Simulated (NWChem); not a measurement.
System: AlH$_{5}$S; SMILES of its parts S.[AlH3]

NWChem input:

```
start job
memory heap 200 mb stack 900 mb global 1100 mb
geometry units angstroms noautosym nocenter noautoz
  Al     0.027333    -1.391580     0.012277
  H      1.540231    -1.624565     0.463080
  H     -1.140167    -1.496340     1.095053
  H     -0.345254    -1.573918    -1.530839
  S      0.159972     1.209866     0.047994
  H      0.922229     1.414005    -1.046965
  H     -0.988728     1.504684    -0.596419
end
basis spherical
  Al library cc-pvtz
  H library cc-pvtz
  S library cc-pvtz
end
dft
  xc bhlyp
  iterations 150
end
tddft
  cis
  ecut -85.0
  nroots 6
  notriplet
end
task tddft energy
```

Parts of the log:

```
             Northwest Computational Chemistry Package (NWChem) 7.3.0
             --------------------------------------------------------

                             Geometry "geometry" -> ""
                             -------------------------

 Output coordinates in angstroms (scale by  1.889725989 to convert to a.u.)

  No.       Tag          Charge          X              Y              Z
 ---- ---------------- ---------- -------------- -------------- --------------
    1 Al                  13.0000     0.02733300    -1.39158000     0.01227700
    2 H                    1.0000     1.54023100    -1.62456500     0.46308000
    3 H                    1.0000    -1.14016700    -1.49634000     1.09505300
    4 H                    1.0000    -0.34525400    -1.57391800    -1.53083900
    5 S                   16.0000     0.15997200     1.20986600     0.04799400
    6 H                    1.0000     0.92222900     1.41400500    -1.04696500
    7 H                    1.0000    -0.98872800     1.50468400    -0.59641900

 Effective nuclear repulsion energy (a.u.)      81.7913729067

                                 NWChem DFT Module
                                 -----------------

 Summary of "ao basis" -> "ao basis" (spherical)
 ------------------------------------------------------------------------------
       Tag                 Description            Shells   Functions and Types
 ---------------- ------------------------------  ------  ---------------------
 Al                         cc-pvtz                 12       34   5s4p2d1f
 H                          cc-pvtz                  6       14   3s2p1d
 S                          cc-pvtz                 12       34   5s4p2d1f

            General Information
            -------------------
          SCF calculation type: DFT
          Wavefunction type:  closed shell.
          No. of atoms     :     7
          No. of electrons :    34
           Alpha electrons :    17
            Beta electrons :    17
          Charge           :     0
          Spin multiplicity:     1
          Use of symmetry is: off; symmetry adaption is: off
          Maximum number of iterations: 150
          AO basis - number of functions:   138
                     number of shells:    54
          Convergence on energy requested:  1.00D-06
          Convergence on density requested:  1.00D-05
          Convergence on gradient requested:  5.00D-04

[...]

                                NWChem TDDFT Module
                                -------------------

            General Information
            -------------------
           No. of orbitals :     276
            Alpha orbitals :     138
             Beta orbitals :     138
        Alpha frozen cores :       0
         Beta frozen cores :       0
     Alpha frozen virtuals :       0
      Beta frozen virtuals :       0
         Spin multiplicity :       1
    Number of AO functions :     138
        Use of symmetry is : off
      Symmetry adaption is : off
         Schwarz screening :  0.10D-07

              XC Information
              --------------
                 BHLYP Method XC Functional
              Hartree-Fock (Exact) Exchange   0.50
                 Slater Exchange Functional   0.50 local
             Becke 1988 Exchange Functional   0.50 non-local
       Lee-Yang-Parr Correlation Functional   1.00

             TDDFT Information
             -----------------
          Calculation type : Tamm-Dancoff TDDFT
         Wavefunction type : Restricted singlets
          No. of electrons :      34
           Alpha electrons :      17
            Beta electrons :      17
              No. of roots :       6
          Max subspacesize :    5200
            Max iterations :     100
               Target root :       1
           Target symmetry : none
             Energy Cutoff :-0.85D+02
      Symmetry restriction : off
                 Algorithm : Optimal
        Davidson threshold :  0.10D-03

    6 smallest eigenvalue differences (eV)
--------------------------------------------------------
  No. Spin  Occ  Vir  Irrep   E(Occ)    E(Vir)   E(Diff)
--------------------------------------------------------
    1    1    1   18 a       -90.136     0.010  2452.993
    2    1    1   19 a       -90.136     0.019  2453.232
    3    1    1   20 a       -90.136     0.046  2453.965
    4    1    1   21 a       -90.136     0.085  2455.027
    5    1    1   22 a       -90.136     0.089  2455.143
    6    1    1   23 a       -90.136     0.120  2455.972
--------------------------------------------------------

  Entering Davidson iterations
  Restricted singlet excited states

  Iter   NTrls   NConv    DeltaV     DeltaE      Time
  ----  ------  ------  ---------  ---------  ---------
    1      6       0     0.12E+00   0.10+100       37.3
    2     12       0     0.24E-01   0.26E-01       28.1
    3     18       0     0.13E-01   0.19E-02       34.2
    4     24       0     0.25E-02   0.15E-03       26.7
    5     30       3     0.14E-02   0.30E-04       24.9
    6     33       5     0.14E-03   0.15E-05       22.5
    7     34       6     0.41E-04   0.97E-08       20.6
  ----  ------  ------  ---------  ---------  ---------
  Convergence criterion met

  Ground state a        -643.628965740102 a.u.

  ----------------------------------------------------------------------------
  Root   1 singlet a             89.920173906 a.u.             2446.8535 eV
  ----------------------------------------------------------------------------
     Transition Moments    X -0.00936   Y  0.00044   Z  0.00221
     Dipole Oscillator Strength                    0.0055523189
     Electric Quadrupole                           0.0019824743
     Magnetic Dipole                               0.0034241609
     Total Oscillator Strength                     0.0109589541

[...]
```

Level: BHandHLYP/cc-pVTZ, restricted-window TDA. Coordinates come from a B3LYP/6-31G* (spherical d) optimisation. The quadrupole and magnetic terms of the printed total strengths depend on the origin.
